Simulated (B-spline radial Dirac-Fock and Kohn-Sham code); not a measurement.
## Auger parameter of berkelium: the K level and its strongest K-LL line

Method: multi-electron Dirac-Fock with separately optimised hole states, Breit and Lamb-shift corrections added in first order. Computed with an atomic code on a B-spline grid. The modified Auger parameter α′ is the binding energy plus the kinetic energy of the Auger electron; it does not depend on the energy zero. For free ions it tends to fall with charge, since less charge screens the final holes.

```
            species     configuration  binding 1s (eV)  Auger line  kinetic (eV)   α′ (eV)
                 Bk      [Rn] 5f9 7s2         131553.4    L2L3 J=2       87367.5  218921.0
                 Bk     [Rn] 5f10 7s1         131547.2    L2L3 J=2       87375.9  218923.1
                 Bk      [Rn] 5f9 6d2         131551.7    L2L3 J=2       87371.3  218923.0
                Bk⁺      [Rn] 5f9 7s1         131560.5    L2L3 J=2       87359.2  218919.7
                Bk⁺  [Rn] 5f8 6d1 7s1         131566.0    L2L3 J=2       87352.4  218918.4
               Bk²⁺          [Rn] 5f9         131568.5    L2L3 J=2       87350.2  218918.8
Bk²⁺ (Watson 1.8 Å)          [Rn] 5f9         131552.7    L2L3 J=2       87366.2  218918.9
Bk²⁺ (Watson 2.7 Å)          [Rn] 5f9         131557.9    L2L3 J=2       87360.9  218918.8
               Bk³⁺          [Rn] 5f8         131585.1    L2L3 J=2       87330.9  218916.0
               Bk³⁺      [Rn] 5f7 7s1         131593.4    L2L3 J=2       87320.6  218914.0
               Bk³⁺      [Rn] 5f7 7p1         131594.8    L2L3 J=2       87319.3  218914.1
Bk³⁺ (Watson 1.8 Å)          [Rn] 5f8         131561.2    L2L3 J=2       87354.8  218916.0
Bk³⁺ (Watson 2.7 Å)          [Rn] 5f8         131569.1    L2L3 J=2       87346.9  218916.0
               Bk⁴⁺          [Rn] 5f7         131603.4    L2L3 J=2       87310.0  218913.3
Bk⁴⁺ (Watson 2.2 Å)          [Rn] 5f7         131577.2    L2L3 J=2       87336.2  218913.3
               Bk⁵⁺          [Rn] 5f6         131623.1    L2L3 J=2       87287.7  218910.8
               Bk⁶⁺          [Rn] 5f5         131644.1    L2L3 J=2       87264.0  218908.2
               Bk⁷⁺          [Rn] 5f4         131666.4    L2L3 J=2       87239.2  218905.6
```

Cost: of two of the runs behind this, the shorter needed 54 s of wall time and the longer 55 s, on one thread of Arm Neoverse V2. The hosts were shared with other jobs, which can slow a run.
